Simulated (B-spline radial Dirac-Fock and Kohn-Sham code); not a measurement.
**Compton profile of Ra⁸²⁺**

System: radium as Ra⁸²⁺, [He] 2s2 2p2.

Level of theory: the impulse approximation on Dirac-Fock orbitals of the configuration average with a finite nucleus; a B-spline atomic structure program. pz is in atomic units of momentum; subshell profiles are per electron, for a selection of subshells; open shells are spread over both j values by their weights.

```
 pz   J total  J 1s1/2   J 2p1/2   J 2p3/2
  0   0.09964  0.00792    0.0132    0.0153
1.2   0.09939  0.00792    0.0132    0.0153
1.4   0.09930  0.00792    0.0132    0.0153
1.6   0.09920  0.00792    0.0132    0.0153
1.8   0.09908  0.00791    0.0132    0.0153
  2   0.09895  0.00791    0.0132    0.0153
2.5   0.09856  0.00791    0.0132    0.0153
  3   0.09808  0.00790    0.0132    0.0153
  4   0.09689  0.00788    0.0132    0.0153
  5   0.09540  0.00786    0.0132    0.0152
  7   0.09156  0.00781    0.0131    0.0152
 10   0.08412  0.00769    0.0130    0.0149
 15   0.06931  0.00741    0.0124    0.0139
 20   0.05453  0.00704    0.0112    0.0121
 30   0.03241  0.00612   0.00791   0.00755
 40   0.02045  0.00511   0.00480   0.00395
 60   0.01018  0.00328   0.00151  0.000921
100  0.003265  0.00121  0.000185  6.67e-05
```

J(0) = 0.09964. The 2s1/2 subshell gives the largest part, 55 %.

Mean momentum ⟨p⟩ by subshell (a.u.): 1s1/2 103, 2s1/2 37.9, 2p1/2 49.1, 2p3/2 40.8.

Values without a named source are computed, but for edge energies of neutral atoms, which are taken from tables.
